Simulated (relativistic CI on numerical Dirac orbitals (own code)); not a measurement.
Calculated levels, Ac XXX

These numbers are calculated, not measured: Dirac-Coulomb-Breit CI, KLI orbitals optimised for each configuration, QED by a radiative potential, unscaled Slater integrals (own radial code, finite nucleus).

Configuration list (outside the closed core [Ar] 3d10 4s2): 4p6.4d10.4f14, 4p6.4d10.4f13.5s, 4p6.4d10.4f12.5s2, 4p6.4d10.4f13.5p, 4p6.4d10.4f12.5s.5p, 4p6.4d10.4f12.5p2, 4p6.4d10.4f13.5d, 4p6.4d10.4f12.5s.5d, 4p6.4d9.4f13.5s2, 4p6.4d10.4f12.5p.5d, 4p6.4d9.4f14.5s, 4p6.4d10.4f13.5f, 4p6.4d9.4f13.5s.5p, 4p6.4d10.4f13.6s, 4p6.4d10.4f12.5d2, 4p6.4d9.4f14.5p, 4p6.4d10.4f13.6p, 4p6.4d9.4f13.5p2, 4p6.4d10.4f13.5g, 4p6.4d9.4f13.5s.5d, 4p6.4d10.4f13.6d, 4p5.4d10.4f13.5s2, 4p6.4d8.4f14.5s2, 4p6.4d9.4f13.5p.5d, 4p6.4d9.4f14.5d, 4p6.4d10.4f13.6f, 4p6.4d10.4f13.7s, 4p6.4d10.4f13.7p, 4p5.4d10.4f13.5s.5p, 4p6.4d8.4f14.5s.5p, 4p6.4d9.4f13.5d2, 4p5.4d10.4f14.5s, 4p6.4d9.4f14.5f, 4p5.4d10.4f13.5p2, 4p6.4d8.4f14.5p2, 4p5.4d10.4f13.5s.5d. Levels of other configurations are missing.

```
No.        Configuration  Term  J  E (cm⁻¹)    %  Next component (%)  Landé g           jj configuration (%)
  1        4p6.4d10.4f14    1S  0         0  100                                                closed (100)
  2     4p6.4d10.4f13.5s   3F°  4    964587  100                        1.246               4f7/2^7 5s (100)
  3     4p6.4d10.4f13.5s   3F°  3    971074   51              49 1F°    1.038                4f7/2^7 5s (99)
  4     4p6.4d10.4f13.5s   3F°  2   1038094  100                        0.661       4f5/2^5 4f7/2^8 5s (100)
  5     4p6.4d10.4f13.5s   1F°  3   1044017   51              49 3F°    1.036        4f5/2^5 4f7/2^8 5s (99)
  6     4p6.4d10.4f13.5p    3D  3   1469584   59               27 3F    1.210            4f7/2^7 5p1/2 (100)
  7     4p6.4d10.4f13.5p    3G  4   1474657   43               34 1G    1.075            4f7/2^7 5p1/2 (100)
  8     4p6.4d10.4f13.5p    3G  3   1544405   76               17 1F    0.814    4f5/2^5 4f7/2^8 5p1/2 (100)
  9     4p6.4d10.4f13.5p    3F  2   1553815   42               33 1D    0.898    4f5/2^5 4f7/2^8 5p1/2 (100)
 10     4p6.4d10.4f13.5p    3G  5   1947187  100                        1.196            4f7/2^7 5p3/2 (100)
 11     4p6.4d10.4f13.5p    1D  2   1949602   51               48 3D    1.071             4f7/2^7 5p3/2 (98)
 12     4p6.4d10.4f13.5p    1F  3   1960727   43               37 3D    1.132            4f7/2^7 5p3/2 (100)
 13     4p6.4d10.4f13.5p    3F  4   1971740   72               25 1G    1.177            4f7/2^7 5p3/2 (100)
 14    4p6.4d10.4f12.5s2    3H  6   1990095   96                4 1I    1.156                   4f7/2^6 (96)
 15    4p6.4d10.4f12.5s2    3F  4   2001893   60               35 1G    1.137                   4f7/2^6 (99)
 16     4p6.4d10.4f13.5p    3D  1   2009067  100                        0.492    4f5/2^5 4f7/2^8 5p3/2 (100)
 17     4p6.4d10.4f13.5p    3G  4   2026217   53               41 1G    1.036    4f5/2^5 4f7/2^8 5p3/2 (100)
 18     4p6.4d10.4f13.5p    3F  2   2035326   57               27 3D    0.849     4f5/2^5 4f7/2^8 5p3/2 (98)
 19    4p6.4d10.4f12.5s2    1D  2   2041205   51               30 3F    0.987                   4f7/2^6 (92)
 20     4p6.4d10.4f13.5p    3F  3   2043625   49               27 1F    0.992    4f5/2^5 4f7/2^8 5p3/2 (100)
 21    4p6.4d10.4f12.5s2    3H  5   2059845   99                        1.029           4f5/2^5 4f7/2^7 (99)
 22    4p6.4d10.4f12.5s2    3F  4   2073017   35               33 1G    1.022           4f5/2^5 4f7/2^7 (98)
 23    4p6.4d10.4f12.5s2    3F  3   2076817   99                        1.079           4f5/2^5 4f7/2^7 (99)
 24    4p6.4d10.4f12.5s2    3P  0   2104858   72               27 1S                            4f7/2^6 (90)
 25    4p6.4d10.4f12.5s2    3P  2   2113461   56               43 3F    1.135           4f5/2^5 4f7/2^7 (83)
 26    4p6.4d10.4f12.5s2    1I  6   2128018   96                4 3H    1.001           4f5/2^5 4f7/2^7 (96)
 27    4p6.4d10.4f12.5s2    3P  1   2139536   99                        1.497           4f5/2^5 4f7/2^7 (99)
 28    4p6.4d10.4f12.5s2    3H  4   2140443   64               31 1G    0.877           4f5/2^4 4f7/2^8 (98)
 29    4p6.4d10.4f12.5s2    1D  2   2180085   48               26 3F    1.031           4f5/2^4 4f7/2^8 (89)
 30    4p6.4d10.4f12.5s2    1S  0   2272535   72               27 3P                    4f5/2^4 4f7/2^8 (90)
 31  4p6.4d10.4f12.5s.5p   5G°  6   2433650   44              20 5H°    1.214          4f7/2^6 5s 5p1/2 (96)
 32  4p6.4d10.4f12.5s.5p   3G°  4   2447055   21              21 5D°    1.194          4f7/2^6 5s 5p1/2 (99)
 33  4p6.4d10.4f12.5s.5p   3I°  7   2471325   42              29 5H°    1.186          4f7/2^6 5s 5p1/2 (94)
 34  4p6.4d10.4f12.5s.5p   3I°  6   2472757   27              21 5G°    1.112          4f7/2^6 5s 5p1/2 (94)
 35  4p6.4d10.4f12.5s.5p   3G°  5   2475099   32              22 5G°    1.139          4f7/2^6 5s 5p1/2 (91)
 36  4p6.4d10.4f12.5s.5p   3G°  5   2483676   36              18 5F°    1.187          4f7/2^6 5s 5p1/2 (97)
 37  4p6.4d10.4f12.5s.5p   3F°  3   2484985   25              21 3G°    1.076          4f7/2^6 5s 5p1/2 (96)
 38  4p6.4d10.4f12.5s.5p   3H°  4   2485480   23              21 3F°    1.089          4f7/2^6 5s 5p1/2 (97)
 39  4p6.4d10.4f12.5s.5p   3F°  2   2487061   27              26 3D°    1.006          4f7/2^6 5s 5p1/2 (92)
 40  4p6.4d10.4f12.5s.5p   5I°  5   2508675   27              23 3G°    1.023  4f5/2^5 4f7/2^7 5s 5p1/2 (94)
 41  4p6.4d10.4f12.5s.5p   3G°  4   2518272   23              14 5G°    1.024  4f5/2^5 4f7/2^7 5s 5p1/2 (97)
 42  4p6.4d10.4f12.5s.5p   5G°  3   2519199   37              16 5F°    1.077  4f5/2^5 4f7/2^7 5s 5p1/2 (62)
 43  4p6.4d10.4f12.5s.5p   3D°  1   2519561   46              18 5F°    0.738          4f7/2^6 5s 5p1/2 (88)
 44  4p6.4d10.4f12.5s.5p   3F°  2   2524488   25              19 3P°    1.024          4f7/2^6 5s 5p1/2 (89)
 45  4p6.4d10.4f12.5s.5p   3D°  3   2527854   24              18 1F°    1.163          4f7/2^6 5s 5p1/2 (59)
 46  4p6.4d10.4f12.5s.5p   3H°  5   2542807   22              20 5G°    1.051  4f5/2^5 4f7/2^7 5s 5p1/2 (97)
 47  4p6.4d10.4f12.5s.5p   5I°  6   2544136   31              25 3I°    1.078  4f5/2^5 4f7/2^7 5s 5p1/2 (97)
 48  4p6.4d10.4f12.5s.5p   3G°  4   2550063   24              20 5H°    0.984  4f5/2^5 4f7/2^7 5s 5p1/2 (97)
 49  4p6.4d10.4f12.5s.5p   3P°  0   2550162   48              47 5D°                   4f7/2^6 5s 5p1/2 (89)
 50  4p6.4d10.4f12.5s.5p   5F°  2   2551485   28              20 5D°    1.142  4f5/2^5 4f7/2^7 5s 5p1/2 (89)
 51  4p6.4d10.4f12.5s.5p   3F°  4   2556771   20              18 5I°    1.012  4f5/2^5 4f7/2^7 5s 5p1/2 (93)
 52  4p6.4d10.4f12.5s.5p   3G°  5   2558289   26              22 3H°    1.090  4f5/2^5 4f7/2^7 5s 5p1/2 (98)
 53  4p6.4d10.4f12.5s.5p   3G°  3   2562205   26              22 3D°    0.956  4f5/2^5 4f7/2^7 5s 5p1/2 (96)
 54  4p6.4d10.4f12.5s.5p   5G°  4   2562618   32              25 3F°    1.160  4f5/2^5 4f7/2^7 5s 5p1/2 (98)
 55  4p6.4d10.4f12.5s.5p   3G°  3   2562919   30              21 3F°    1.070  4f5/2^5 4f7/2^7 5s 5p1/2 (97)
 56  4p6.4d10.4f12.5s.5p   3F°  2   2572015   31              23 1D°    1.051  4f5/2^5 4f7/2^7 5s 5p1/2 (94)
 57  4p6.4d10.4f12.5s.5p   3K°  6   2576701   43              28 3I°    0.989  4f5/2^5 4f7/2^7 5s 5p1/2 (96)
 58  4p6.4d10.4f12.5s.5p   5D°  1   2578878   61              18 5P°    1.557  4f5/2^5 4f7/2^7 5s 5p1/2 (86)
 59  4p6.4d10.4f12.5s.5p   3P°  1   2586482   29              28 5P°    1.653          4f7/2^6 5s 5p1/2 (75)
 60  4p6.4d10.4f12.5s.5p   3H°  4   2589404   36              31 5I°    0.813  4f5/2^4 4f7/2^8 5s 5p1/2 (94)
 61  4p6.4d10.4f12.5s.5p   5G°  2   2598263   22              21 3D°    1.076  4f5/2^5 4f7/2^7 5s 5p1/2 (74)
 62  4p6.4d10.4f12.5s.5p   3D°  3   2598417   24              21 5D°    1.212  4f5/2^5 4f7/2^7 5s 5p1/2 (88)
 63  4p6.4d10.4f12.5s.5p   3P°  1   2604168   32              18 5F°    1.102  4f5/2^5 4f7/2^7 5s 5p1/2 (78)
 64  4p6.4d10.4f12.5s.5p   3H°  6   2608717   43              33 3K°    1.027  4f5/2^5 4f7/2^7 5s 5p1/2 (94)
 65  4p6.4d10.4f12.5s.5p   3K°  7   2612893   45              29 3I°    1.049  4f5/2^5 4f7/2^7 5s 5p1/2 (95)
 66  4p6.4d10.4f12.5s.5p   3I°  5   2617496   37              35 3H°    0.951  4f5/2^5 4f7/2^7 5s 5p1/2 (94)
 67  4p6.4d10.4f12.5s.5p   5D°  2   2624016   43              22 3P°    1.377  4f5/2^5 4f7/2^7 5s 5p1/2 (84)
 68  4p6.4d10.4f12.5s.5p   3I°  5   2626096   35              21 3H°    0.959  4f5/2^4 4f7/2^8 5s 5p1/2 (96)
 69  4p6.4d10.4f12.5s.5p   3D°  1   2626510   59              16 5P°    1.031  4f5/2^5 4f7/2^7 5s 5p1/2 (94)
 70  4p6.4d10.4f12.5s.5p   3P°  0   2627104   51              26 5D°           4f5/2^5 4f7/2^7 5s 5p1/2 (97)
```

Energies count from the lowest computed level; ° marks odd parity. Filled j subshells are mostly left out of the jj labels.

The mean weight of the leading LS term, summed over parents, in these 70 levels is 49 %, and that of the leading jj configuration (from the same eigenvectors) 94 %, so jj coupling describes them better and the LS labels are nominal.

At this charge energies of transitions that change n are usually good to better than 1 %, and those within a shell (Δn = 0) to a few per cent.

LS names give the leading component of a level, which can be under half, so a name can repeat, a term be missing and a line seem to break the LS rules.

Time and hardware: the calculation behind this took 8.6 s of wall time on one thread (processor not recorded).
